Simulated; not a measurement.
Reaction (formal exchange of groups at a Ge–C bond): `[CH3][GeH]([F])[CH]=O` + `CC(C)(C)NN` → `[CH3][GeH]([F])[NH]C(C)(C)C` + `NC=O`

Program: an electronic-structure code. Geometries: PBE0-D4/def2-TZVP. ΔE: electronic, gas phase. CCSD(T)/CBS is the MP2 limit (def2-TZVPP, def2-QZVPP) plus CCSD(T) − MP2 in def2-TZVPP, frozen cores. This one scheme is used for every species. Functionals use def2-TZVPP. B3LYP here is the variant with VWN-RPA as its local correlation; programs differ in this. For Ge outer-core shells are correlated without core-valence functions, which leaves a few kJ/mol of doubt a bond. Scalar relativity is left out up to krypton. One conformer a species, not always the lowest.

(1) Is it downhill or uphill in electronic energy at CCSD(T)/CBS, and by how much? (An estimate is asked.)

(2) What do these levels give: PBE-D4, r2SCAN-D4, PBE0-D4, B3LYP-D4, ωB97M-V, PBE, PBE0, B3LYP, CCSD/def2-TZVPP, MP2/def2-QZVPP, MP2/CBS(def2), CCSD/CBS(def2)? (Best estimate.)

Largest T1 diagnostic among the species: 0.016.

Answers

(1) The program gave: Downhill: ΔE = -60.3 kcal/mol.

(2) The calculation gave: PBE-D4 -58.8, r2SCAN-D4 -62.0, PBE0-D4 -60.3, B3LYP-D4 -60.0, ωB97M-V -59.7, PBE -57.7, PBE0 -59.2, B3LYP -58.2, CCSD/def2-TZVPP -59.6, MP2/def2-QZVPP -63.7, MP2/CBS(def2) -64.0, CCSD/CBS(def2) -60.1 kcal/mol.

The D4 term adds −1.8 kcal/mol with B3LYP and −1.0 kcal/mol with PBE0; it sums over pairs of atoms, weighted by their polarisabilities, and B3LYP, whose exchange is more repulsive, gets the larger term. From PBE to PBE0 (25 % exact exchange), in def2-TZVPP and without D4, ΔE moves by −1.6 kcal/mol.

Wall-clock times of runs on species here (6 to 22 atoms): PBE-D4/def2-TZVPP single point (4 runs), 0.35 to 3.8 s each on 4 to 6 threads, plus one NVIDIA H100 GPU for one of the runs; CCSD(T)/def2-TZVPP single point (4 runs), 1.8 s to 3.4 min each on 2 to 6 threads, plus one NVIDIA H100 GPU for 2 of the runs. They ran on various AMD EPYC and Arm Neoverse processors (where recorded). Some hosts and some GPUs were shared, so the times are rough. The program was a development build.
